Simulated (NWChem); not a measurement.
# C3H6N2Si; SMILES C/N=C(\[SiH3])C#N

Program: NWChem. Geometry: optimised at B3LYP/6-31G* (spherical d). Level PBE0/def2-SVP: single points from the atomic guess with DIIS by default; each run changes one setting, and all converged runs end within 0.3 mHa of each other.

Question: Which setting needs the most SCF iterations, or fails (occupation smearing of 0.005 Ha; no level shifting; level shift of 0.5 Ha throughout; DIIS on 3 Fock matrices; defaults)?

Answer: level shift of 0.5 Ha throughout, with 13 against 10 for the defaults.
```
setting                           SCF iterations
--------------------------------  --------------
defaults                                      10
level shift of 0.5 Ha throughout              13
no level shifting                             10
DIIS on 3 Fock matrices                       10
occupation smearing of 0.005 Ha               10
```
